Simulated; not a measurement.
Question: The radon ion Rn12+ is in [Xe] 4f14 5d6. Calculated with a radial shooting solver on a logarithmic mesh with Libxc functionals: scalar-relativistic Kohn-Sham, PBE, spin-polarised, spherical densities, finite nucleus; Fermi nuclear charge, rms radius of each element as measured or else 0.836 A^(1/3) + 0.57 fm. Open shells are filled with parallel spins first. One electron is removed from 5s, 5p, 5d, 4f in turn, with full relaxation. Which removal costs least, and what does each cost?

Answer: 5d 241.15 eV; 5p 330.89 eV; 5s 409.23 eV; 4f 441.66 eV. The 5d electron leaves first.

Timing: 5 timed runs behind this took 0.35 to 0.36 s of wall time each (median 0.35 s), on one thread (processor not recorded).
